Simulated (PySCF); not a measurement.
One of the candidates below gave these computed data.

All candidates are C6H7FO2.

| technique | computed result |
| --- | --- |
| NMR, other nuclei | isotropic shieldings of nuclei other than C and H, by class: -328 (1 O), 201 (1 O), 430 (1 F) ppm [GIAO PBE0/pcSseg-1] |
| UV, strongest line | among the 8 lowest singlet transitions: S3 at 6.24 eV (199 nm, f = 0.059) [TDDFT PBE0/def2-SVPD] |
| Dipole | 2.91 D [PBE0/def2-SVPD] |
| Triplet | lowest triplet excitation (Tamm–Dancoff): 3.48 eV [TDA PBE0/def2-SVPD] |
| UV, first state | lowest singlet excitation: 4.00 eV (310 nm, f = 0.001) [TDDFT PBE0/def2-SVPD] |
| 13C NMR | chemical shifts (computed TMS as zero) by class: 207.2 (1 C), 151.1 (1 C), 101.8 (1 C), 87.1 (1 C), 86.6 (1 C), 39.0 (1 C) ppm [GIAO PBE0/pcSseg-1] |
| Polarisability | 74.1 au [PBE0/def2-SVPD] |
| 1H NMR | chemical shifts (computed TMS as zero) by class: 6.68 (1 H), 5.90 (1 H), 4.96 (1 H), 4.95 (1 H), 4.68 (1 H), 3.26 (1 H), 2.88 (1 H) ppm [GIAO PBE0/pcSseg-1] |
| Rotational structure | rotational constants A, B, C: 2.645, 1.340, 0.953 GHz [GFN2-xTB] |

Electronic properties: PySCF, gas phase, density fitting. Levels stand in brackets. The structure is a single GFN2-xTB conformer in the gas phase; no vibrational or solvent corrections. NMR classes are plain means over equivalent atoms (diastereotopic ones count apart unless rotation or inversion swaps them), as if these changed places fast.

Task: Which candidate is it?
A. `C=C/C=C(/OC)C(=O)F`
B. `FCOC1=CCC=CO1`
C. `COC1=C[C@@H](F)C=CO1`
D. `O=C1CC=CO[C@@H]1CF`

Result: D. It is `O=C1CC=CO[C@@H]1CF`. Numbering: `[O:1]=[C:2]1[CH2:3][CH:4]=[CH:5][O:6][C@@H:7]1[CH2:8][F:9]`. Its formula, C6H7FO2, gives 3 degrees of unsaturation: 1 ring and 2 π bonds in the structure found. 6 carbons fall into 6 classes; from least to most shielded: ketone carbonyl carbon [C2] (207.2 ppm), vinylic carbon bearing oxygen [C5] (151.1 ppm), alkene CH carbon [C4] (101.8 ppm), sp3 C–F carbon [C8] (87.1 ppm), ring sp3 carbon bound to oxygen [C7] (86.6 ppm), sp3 carbon next to a carbonyl [C3] (39.0 ppm). Hydrogen classes from least to most shielded: 1 H on a vinylic carbon bearing oxygen, C5 (6.68 ppm), 1 H on an sp3 C–F carbon, C8 (5.90 ppm), 1 H on an alkene CH carbon, C4 (4.96 ppm), 1 H on an sp3 C–F carbon, C8 (4.95 ppm), 1 H on an sp3 carbon bound to oxygen, C7 (4.68 ppm), 1 H on an sp3 carbon next to a carbonyl, C3 (3.26 ppm), 1 H on an sp3 carbon next to a carbonyl, C3 (2.88 ppm). The other shieldings belong to: -328 ppm, ketone oxygen [O1]; 201 ppm, cyclic ether oxygen [O6]; 430 ppm, alkyl fluorine [F9]. S1 is mainly HOMO→LUMO (weight 0.73); the largest Löwdin shares of the orbital it empties are 0.27 on the alkene CH carbon, 0.23 on the cyclic ether oxygen, 0.18 on the vinylic carbon bearing oxygen and 0.10 on the ketone oxygen, of the orbital it fills 0.38 on the ketone carbonyl carbon, 0.33 on the ketone oxygen, 0.07 on the sp3 carbon next to a carbonyl and 0.07 on the sp3 carbon bound to oxygen. The optimised geometry has point group C1 and is an asymmetric top.

The others, at the same levels:
- `C=C/C=C(/OC)C(=O)F` fails: its computed 13C shifts are 160.9 (1 C), 148.8 (1 C), 140.4 (1 C), 130.7 (1 C), 125.5 (1 C), 56.3 (1 C) ppm, 1H shifts are 7.63 (1 H), 6.03 (1 H), 5.76 (1 H), 5.67 (1 H), 3.79 (3 H) ppm and rotational constant A is 1.900 GHz (against 2.645 GHz).
- `FCOC1=CCC=CO1` fails: its computed 13C shifts are 160.8 (1 C), 146.6 (1 C), 109.8 (1 C), 103.6 (1 C), 77.2 (1 C), 25.7 (1 C) ppm, 1H shifts are 6.30 (1 H), 5.96 (2 H), 4.96 (1 H), 4.10 (1 H), 3.16 (2 H) ppm and lowest singlet excitation is 4.95 eV (250 nm, f = 0.007) (against 4.00 eV).
- `COC1=C[C@@H](F)C=CO1` fails: its computed 13C shifts are 166.4 (1 C), 148.8 (1 C), 111.0 (1 C), 83.8 (1 C), 81.7 (1 C), 54.6 (1 C) ppm, 1H shifts are 6.88 (1 H), 6.02 (1 H), 5.68 (1 H), 4.91 (1 H), 3.89 (3 H) ppm and lowest singlet excitation is 5.54 eV (224 nm, f = 0.031) (against 4.00 eV).

Each candidate is one conformer, not necessarily the lowest. The conformers computed, where there is a choice (atom-mapped SMILES and torsion angles):
- `[O:1]=[C:2]1[CH2:3][CH:4]=[CH:5][O:6][C@@H:7]1[CH2:8][F:9]`: O6–C7–C8–F9 93°
- `[CH2:1]=[CH:2]/[CH:3]=[C:4](/[O:5][CH3:6])[C:7](=[O:8])[F:9]`: C1–C2–C3–C4 177°, C3–C4–O5–C6 -2°, C3–C4–C7–O8 178°
- `[F:1][CH2:2][O:3][C:4]1=[CH:5][CH2:6][CH:7]=[CH:8][O:9]1`: F1–C2–O3–C4 180°, C2–O3–C4–C5 180°
- `[CH3:1][O:2][C:3]1=[CH:4][C@@H:5]([F:6])[CH:7]=[CH:8][O:9]1`: C1–O2–C3–C4 176°

Timing: 8 timed runs behind this (inputs of 16 atoms) took 28 s to 1.7 min of wall time each (median 51 s), on one thread of various Arm Neoverse processors. Among them: PBE0/pcSseg-1 NMR shielding (4 runs), 28 to 54 s each; TDDFT PBE0/def2-SVPD (3 runs), 50 s to 1.7 min each. The times give a sense of scale, and aren't a controlled comparison. The hosts were shared with other jobs, which can slow a run.
